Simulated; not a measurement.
Species: Sn2+. Configuration: [Kr] 4d10 5s2. Method: Dirac Kohn-Sham, OLYP, spin-unpolarised, spherical densities, point nucleus; computed with a radial shooting solver on a logarithmic mesh with Libxc functionals.

Unscreened Slater integrals over Kohn-Sham orbitals (hartree). Large and small components are both included.

\begin{tabular}{lr}
integral & value \\ \hline
F0(5s1/2,5s1/2) & 0.40532 \\
F0(5s1/2,4d5/2) & 0.49539 \\
G2(5s1/2,4d5/2) & 0.070234 \\
F0(5s1/2,4d3/2) & 0.49630 \\
G2(5s1/2,4d3/2) & 0.067921 \\
F0(5s1/2,4p3/2) & 0.50822 \\
G1(5s1/2,4p3/2) & 0.034460 \\
F0(4d5/2,4d5/2) & 0.82971 \\
F2(4d5/2,4d5/2) & 0.41614 \\
F4(4d5/2,4d5/2) & 0.27378 \\
F0(4d5/2,4d3/2) & 0.83484 \\
F2(4d5/2,4d3/2) & 0.41868 \\
G2(4d5/2,4d3/2) & 0.41837 \\
G4(4d5/2,4d3/2) & 0.27531 \\
F0(4d5/2,4p3/2) & 0.90574 \\
F2(4d5/2,4p3/2) & 0.45454 \\
G1(4d5/2,4p3/2) & 0.57694 \\
G3(4d5/2,4p3/2) & 0.35488 \\
F0(4d3/2,4d3/2) & 0.84009 \\
F2(4d3/2,4d3/2) & 0.42136 \\
F0(4d3/2,4p3/2) & 0.91242 \\
F2(4d3/2,4p3/2) & 0.45914 \\
G1(4d3/2,4p3/2) & 0.58359 \\
G3(4d3/2,4p3/2) & 0.35921 \\
F0(4p3/2,4p3/2) & 1.0058 \\
F2(4p3/2,4p3/2) & 0.52729 \\
\end{tabular}

Cost: the calculation behind this took 0.11 s of wall time on one thread (processor not recorded).
